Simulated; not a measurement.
`[CH3][InH][CH2]Cl` + ethanol → `CC[O][InH][CH3]` + `CCl`  (ligand exchange at the In–C bond)

Gas-phase electronic energies from the program, PBE0-D4/def2-TZVP geometries. CCSD(T)/CBS is the MP2 limit (def2-TZVPP, def2-QZVPP) plus CCSD(T) − MP2 in def2-TZVPP, frozen cores. This one scheme is used for every species. Functionals use def2-TZVPP. Elements past krypton have def2 core potentials. For In outer-core shells are correlated without core-valence functions, which leaves a few kJ/mol of doubt a bond. Each species was taken in one conformer, which may not be the lowest.

Is it downhill or uphill in electronic energy at CCSD(T)/CBS, and by how much? (Best estimate.)

The calculation gave: Downhill: ΔE = -15.4 kcal/mol.

What do these levels give: ωB97X-V, ωB97M-V, SCS-MP2/def2-TZVPP, CCSD(T)/def2-TZVPP, HF/def2-QZVPP, MP2/CBS(def2)? (An estimate is asked.)

The calculation gave: ωB97X-V -15.6, ωB97M-V -14.6, SCS-MP2/def2-TZVPP -15.7, CCSD(T)/def2-TZVPP -15.1, HF/def2-QZVPP -15.9, MP2/CBS(def2) -15.5 kcal/mol.

Largest T1 diagnostic among the species: 0.015.

From PBE to PBE0 (25 % exact exchange), in def2-TZVPP and without D4, ΔE moves by +1.0 kcal/mol.

Wall-clock times of runs on species here: PBE0-D4/def2-TZVP vibrational analysis (3 runs), 16 to 98 s each. They ran on 2 threads of AMD EPYC 7R13 (where recorded), plus one NVIDIA H100 GPU for one of the runs. Some shared hosts and GPUs; development build.
